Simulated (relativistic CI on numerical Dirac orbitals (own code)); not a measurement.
**Sensitivity of the levels of Np6+ to α**

Calculated at this level of theory: Dirac-Coulomb-Breit CI, KLI orbitals optimised for each configuration, derivatives by finite differences, unscaled Slater integrals, QED left out (own radial code, finite nucleus).

Configuration list (outside the closed core [Xe] 4f14 5d10 6s2): 5f.6p6, 5f2.6p5, 6p6.6d, 5f.6p5.6d, 6p6.7s, 6p6.7p, 5f.6p5.6f, 6p5.6d2. Levels of other configurations are missing.

With x = (α/α₀)² − 1 an excitation energy changes as ω = ω₀ + qx; K = 2q/ω₀ is the relative enhancement. Terms are leading LS components, so labels can repeat.

Lowest level 5f.6p6 2F°_5/2.

| Level | ω₀ (cm⁻¹) | q (cm⁻¹) | K |
| --- | --- | --- | --- |
| 5f.6p6 2F°_7/2 | 8948.4 | 6725 | 1.5 |
| 5f2.6p5 4G°_5/2 | 79519.4 | 62410 | 1.57 |
| 5f2.6p5 4G°_7/2 | 84541.0 | 64830 | 1.53 |
| 5f2.6p5 4G°_9/2 | 90839.6 | 68550 | 1.51 |
| 5f2.6p5 2I°_11/2 | 91148.7 | 62590 | 1.37 |
| 5f2.6p5 4D°_3/2 | 92865.9 | 62320 | 1.34 |
| 5f2.6p5 4F°_5/2 | 94136.4 | 63360 | 1.35 |
| 5f2.6p5 4I°_13/2 | 95072.3 | 67790 | 1.43 |
| 5f2.6p5 4D°_1/2 | 95597.8 | 64910 | 1.36 |
| 5f2.6p5 2H°_9/2 | 95656.3 | 63070 | 1.32 |
| 5f2.6p5 4D°_7/2 | 95954.7 | 65160 | 1.36 |
| 5f2.6p5 4G°_11/2 | 97010.6 | 70730 | 1.46 |
| 5f2.6p5 4I°_15/2 | 98758.6 | 71440 | 1.45 |

At this charge configurations can still be misplaced by up to about 7 % of their energy. Levels and lines within the n = 5 or 6 shells can be off by up to 10 % or somewhat more, and those that change n by about 2 %, since core polarisation is missing. Levels that differ in their count of f electrons can be misplaced by several ten thousand cm⁻¹, since the correlation energy of f electrons is missing or only estimated; rates across such gaps can be off by orders of magnitude.
